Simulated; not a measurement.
Someone proposes this structure and relaxes it. TiH4, start shape: seesaw.

```xyz
5

Ti    -0.2023    -0.3503     0.0000
H     -0.2023    -0.3503     2.0227
H     -0.2023    -0.3503    -2.0227
H      1.8204    -0.3503     0.0000
H     -1.2136     1.4014     0.0000
```
Charge 0, spin multiplicity 1.

Task: Where does a relaxation with PBE0-D3(BJ)/def2-TZVP, restricted take it?

Result: After 8 energy evaluations the energy has fallen by 65.5 kcal/mol and the intended bonds are there, in a shape that is tetrahedral. The end point (Td): minimum.

Final geometry:
Bonds (Å): Ti1–H2 1.693, Ti1–H3 1.693, Ti1–H4 1.693, Ti1–H5 1.693; angles (°): H2–Ti1–H3 109.5, H2–Ti1–H4 109.5, H2–Ti1–H5 109.5, H3–Ti1–H4 109.5, H3–Ti1–H5 109.5, H4–Ti1–H5 109.5.

Bonds are judged by distance (1.2 times the sum of covalent radii, 1.32 for bridging hydrogen, 1.5 where pieces are held stiffly; atoms across a flat four-ring of two O, N, S or halogen bridges, and doubly bridged s-block atoms, are not joined).

The first relaxation and Hessian took about 17 core-seconds (a rough figure).
